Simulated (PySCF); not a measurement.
**Telling isomers of C$_{6}$H$_{9}$NO$_{2}$ apart by NMR**

PySCF 2.14 calculation with geometry from GFN2-xTB and NMR shieldings at PBE0/pcSseg-1/GIAO; averaged over atoms made equivalent by symmetry, fast rotation or ring inversion, non-relativistic, a single conformation, in vacuum.

δ = σ(ref) − σ, references computed at the same level: $^{1}$H and $^{13}$C against TMS. Where no couplings were computed, multiplicities follow the n + 1 count of equivalent neighbours, and m marks all less simple cases (inequivalent or close neighbours, rings, F or P nearby). Shifts are as computed. Against solution values, carbons near 30 ppm lie about +3 ppm off and those near 130 ppm about +5 ppm. Of 1211 compounds with measured shifts, 218 miss one by over three times the rms of a fit or turn the order of signals round; such compounds aren't used in these exercises. OH and NH positions are gas-phase values without hydrogen bonding to other molecules.

(1) Tabulate the signals of `C[C@@H]1CO[C@@H](C#N)CO1`, `[H]/N=C\[C@H]1CCCOC1=O` and their relative energies.

(2) What is the quickest way to tell C[C@@H]1CO[C@@H](C#N)CO1 from [H]/N=C\[C@H]1CCCOC1=O?

## Answers

(1) 
| SMILES | carbon types | δC | δH | E rel. (kcal/mol) |
| --- | --- | --- | --- | --- |
| C[C@@H]1CO[C@@H](C#N)CO1 | 1×C 2×CH 2×CH2 1×CH3 | 120.5, 76.0, 75.5, 73.8, 65.3, 18.6 | 4.20 (m, 1H), 4.03 (m, 1H), 3.97 (m, 1H), 3.82 (m, 1H), 3.68 (m, 1H), 3.36 (m, 1H), 1.07 (d, 3H) | 20.0 |
| [H]/N=C\[C@H]1CCCOC1=O | 1×C 2×CH 3×CH2 | 170.2, 165.3, 71.2, 45.7, 29.2, 26.7 | 12.96 (br s, 1H), 7.67 (d, 1H), 4.65 (m, 1H), 4.32 (m, 1H), 2.88 (m, 1H), 2.20 (m, 1H), 1.83 (m, 1H), 1.68 (m, 1H), 1.68 (m, 1H) | 0.0 |

Energies are electronic energies at PBE0/pcSseg-1 on these geometries, without zero-point or thermal terms, each for the one conformer computed, which needn't be the lowest.

(2) Both give the same number of carbon signals, but DEPT or the intensities differ. The first has a methyl carbon (CH3) at 18.6 ppm, the second a C=N carbon (CH) at 165.3 ppm. Their most deshielded carbons lie at 120.5 and 170.2 ppm. In the proton spectra the most deshielded non-exchanging signals are 4.20 (m, 1H) and 7.67 (d, 1H).

Cost: of two timed runs behind this (PBE0/pcSseg-1 NMR shielding; inputs of 18 atoms), the shorter needed 33 s of wall time and the longer 58 s, on one thread of Arm Neoverse N1 (where recorded). Some hosts were shared with other jobs.
